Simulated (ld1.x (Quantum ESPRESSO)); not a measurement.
**Ag: variants of one ultrasoft potential**

Base potential:

```json
{
  "Element": "Ag",
  "Generator": "ld1.x (Quantum ESPRESSO) 7.5",
  "Type": "ultrasoft",
  "Functional": "PBE",
  "Relativity": "scalar-relativistic",
  "Frozen core": "[Kr]",
  "Valence charge": "11",
  "Reference configuration": "4d9.5 5s0 5p0 (charge +1.5)",
  "Partial waves": "5s (bound, empty): rcut 2.10, rcutus 2.45 bohr; 5s channel at 1.2 Ry: rcut 2.10, rcutus 2.45 bohr; 5p (bound, empty): rcut 2.10, rcutus 2.50 bohr; 5p channel at 0.55 Ry: rcut 2.10, rcutus 2.50 bohr; 4d (bound): rcut 1.55, rcutus 1.65 bohr; 4d channel at 2.5 Ry: rcut 1.55, rcutus 1.65 bohr; 4f channel at 0.3 Ry: rcut 1.80, rcutus 2.30 bohr",
  "Local potential": "all-electron potential smoothed inside 1.40 bohr (lloc = -1)",
  "Core correction": "none",
  "Augmentation charge": "built from norm-conserving waves at rcut, not smoothed further"
}
```

Cutoffs, loose and tight: the cutoffs (Ry, on a coarse ladder) from which the occupation-weighted sum of valence levels, in a spherical-Bessel basis at the reference potential, stays within 10 and 1 mRy of its value at 400 Ry. They do not see the model core or the augmentation charge, which bear on the density cutoff. Test errors are all-electron minus pseudo excitation energies from the reference, over the configurations 4d10 5s1 5p0; 4d10 5s0 5p0; 4d9 5s0 5p0; 4d9 5s1 5p0; 4d7 5s0 5p0; 4d10 5s0 5p1; 4d10 5s0.5 5p0. A dash means not determined; rows that change the core or the reference have their own tests.

A true bound ghost makes a file unfit for plane-wave use even where its test errors are small: the radial tests pick states by their node count and pass the ghost by.

Cutoffs are not given where the Bessel-basis levels miss the radial ones by over 6 mRy, ghosts where they miss by over 20 mRy; a channel whose overlap is not positive is not tested.

A file whose overlap is not positive is unfit for use, and its test errors describe a broken file.

| change | outcome | bound ghosts | largest test error (meV) |
| --- | --- | --- | --- |
| base | generated, overlap not positive | s, p (d not tested, overlap not positive) | test run stopped at test 1 of 7 (negative rho) |
| reference 4d10 5s0 5p1; added wave 4f channel at 2.45 Ry: rcut 1.80, rcutus 2.30 bohr | generated, overlap not positive | s, p (d not tested, overlap not positive) | +2.6 over the solved tests; test run stopped at test 3 of 7 (negative rho) |
| local potential all-electron potential smoothed inside 2.10 bohr (lloc = -2) | generated | not determined | test run stopped at test 1 of 7 (negative rho) |
| core [Ar] 3d10 4s2, valence charge 17; reference 4p6 4d10 5s1 5p0; waves now 5s (bound): rcut 1.80, rcutus 2.50 bohr; 5s channel at 1.2 Ry: rcut 1.80, rcutus 2.50 bohr; 4p (bound): rcut 1.65, rcutus 1.95 bohr; 5p (bound): rcut 1.65, rcutus 1.95 bohr; 4d (bound): rcut 1.65, rcutus 2.15 bohr; 4d channel at 2.5 Ry: rcut 1.65, rcutus 2.15 bohr; 4f channel at 0.3 Ry: rcut 1.90, rcutus 2.20 bohr; local potential all-electron potential smoothed inside 2.45 bohr (lloc = -1) | failed: run_pseudo: Errors in PS-KS equation | – | – |
| wave 5p channel at 0.55 Ry: rcut 2.10, rcutus 2.50 bohr becomes 5p channel at 5.08 Ry: rcut 2.10, rcutus 2.50 bohr | generated, overlap not positive | s (p, d not tested, overlap not positive) | test run stopped at test 1 of 7 (negative rho) |
| wave 4f channel at 0.3 Ry: rcut 1.80, rcutus 2.30 bohr becomes 4f channel at 0.3 Ry: rcut 1.60, rcutus 1.70 bohr | generated, overlap not positive | s, p (d not tested, overlap not positive) | test run stopped at test 1 of 7 (negative rho) |
| local potential all-electron potential smoothed inside 2.08 bohr (lloc = -1) | generated | not determined | test run stopped at test 1 of 7 (negative rho) |

Problem. What comes out with this change to the base: waves 5s (bound): rcut 2.10, rcutus 3.80 bohr; 5s channel at 1.2 Ry: rcut 2.10, rcutus 3.80 bohr?

Solution. outcome: generated, overlap not positive; bound ghosts: p (s, d not tested, overlap not positive); largest test error (meV): test run stopped at test 1 of 7 (negative rho). A file whose overlap is not positive is unfit for use, and its test errors describe a broken file.

Problem. What comes out with this change to the base: waves 4d (bound): rcut 1.38, rcutus 1.46 bohr; 4d channel at 2.5 Ry: rcut 1.38, rcutus 1.46 bohr?

Solution. outcome: failed: chargeps: negative rho. Cause: the spherical valence density built from the smooth waves and the augmentation charge turned negative at some radius.

Cost: 9 timed runs behind this (2 unconverged or failed) lasted 0.17 to 2.4 s of wall time each (median 1.1 s), on one thread (processor not recorded).
